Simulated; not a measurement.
A set of 12 reactions (substitution), with CCSD(T)/CBS values in kJ/mol:

```csv
reaction,ΔE
`C[C@@H]1O[C@H]1C` + `O=COCO` → `COCOC=O` + `CC1CO1`,75.3
`OCC1CO1` + `[NH2][GeH3]` → `OC[NH][GeH3]` + `C1CO1`,31.6
`COC[SeH]` + `[OH][Ta]([OH])([OH])([F])[F]` → `C[O][Ta]([OH])([OH])([F])[F]` + `OC[SeH]`,-1.1
`FC(F)(F)C[O][GaH2]` + `[OH][GeH3]` → `FC(F)(F)[O][GeH3]` + `C[O][GaH2]`,9.0
`N/C(O)=N\C=O` + `CB(C)O` → `CB(C)OC=O` + `N=C(N)O`,55.9
`FCB1N[SiH2]1` + `CC(O)F` → `CC(F)OCF` + `B1N[SiH2]1`,32.3
`CC(=O)[SiH3]` + `[SiH3]S` → `O=C([SiH3])S[SiH3]` + CH₄,-36.8
`CBOCO` + `BN` → `BNC` + `BOCO`,82.7
`NC(N)O` + `[SiH3]S` → `NC(O)S[SiH3]` + NH₃,-3.9
`C#COCF` + `CCO` → `CCOCF` + `C#CO`,-27.3
`C#CCCS` + `O=CO` → `C#CCOC=O` + CH₃SH,58.0
`CCCS` + `[OH][Mg][Cl]` → `C[O][Mg][Cl]` + `CCS`,60.0
```

Calculated with an electronic-structure code (gas phase, PBE0-D4/def2-TZVP geometries, no zero-point term in ΔE). CBS: MP2 limit from def2 TZ/QZ plus the TZ coupled-cluster correction, frozen cores. This one scheme is used for every species. DFT in def2-TZVPP. B3LYP here is the variant with VWN-RPA as its local correlation; programs differ in this. def2 core potentials past Kr. For Ga, Ge, Mg, Se, Ta outer-core shells are correlated without core-valence functions, which leaves a few kJ/mol of doubt a bond. Scalar relativity is left out up to krypton. Each species was taken in one conformer, which may not be the lowest.

(1) Give the mean, mean absolute and largest difference (level minus CCSD(T)/CBS, kJ/mol) for: PBE-D4, PBE0-D4, ωB97M-V, B2PLYP, PBE, r2SCAN, PBE0, B3LYP, HF/def2-TZVPP, MP2/def2-TZVPP, HF/def2-QZVPP, MP2/def2-QZVPP, SCS-MP2/def2-QZVPP, MP2/CBS(def2). (Best estimate.)

The largest T1 diagnostic in the set is 0.018, for `[OH][Ta]([OH])([OH])([F])[F]` (customary mark 0.02).

CCSD(T)/CBS is a level of theory with its own doubt, and the functionals carry their triple-zeta basis error, so these figures describe this set and don't rank the functionals.

Results:

(1) The program gave:
```tsv
level	mean	mean absolute	largest
PBE-D4	-2.2	4.7	-12.8
PBE0-D4	-0.2	2.8	9.5
ωB97M-V	-0.4	2.2	-6.0
B2PLYP	-2.2	3.7	-8.0
PBE	-2.0	4.8	10.9
r2SCAN	-1.8	4.0	-9.6
PBE0	-0.1	3.7	9.2
B3LYP	-3.1	5.9	-14.5
HF/def2-TZVPP	-2.9	11.1	25.3
MP2/def2-TZVPP	0.4	2.5	-7.3
HF/def2-QZVPP	-3.1	11.5	26.1
MP2/def2-QZVPP	1.0	2.9	-7.4
SCS-MP2/def2-QZVPP	-1.1	1.6	-3.6
MP2/CBS(def2)	1.5	3.7	-7.9
```

Wall-clock times of runs on species here (4 to 13 atoms): PBE-D4/def2-TZVPP single point (47 runs), 0.3 to 11 s each on 2 to 4 threads, plus one NVIDIA H100 GPU for one of the runs; wB97M-V/def2-TZVPP single point (47 runs), 0.9 to 25 s each on 2 to 4 threads, plus one NVIDIA H100 GPU for one of the runs; CCSD(T)/def2-QZVPP single point (8 runs), 4.8 s to 8 min each on 2 to 4 threads; PBE0-D4/def2-TZVP vibrational analysis (37 runs), 1.7 s to 4.6 min each on 2 to 4 threads. They ran on various AMD EPYC, Arm Neoverse and Intel Xeon processors (where recorded). Some hosts and some GPUs were shared with other jobs. The program was a development build.
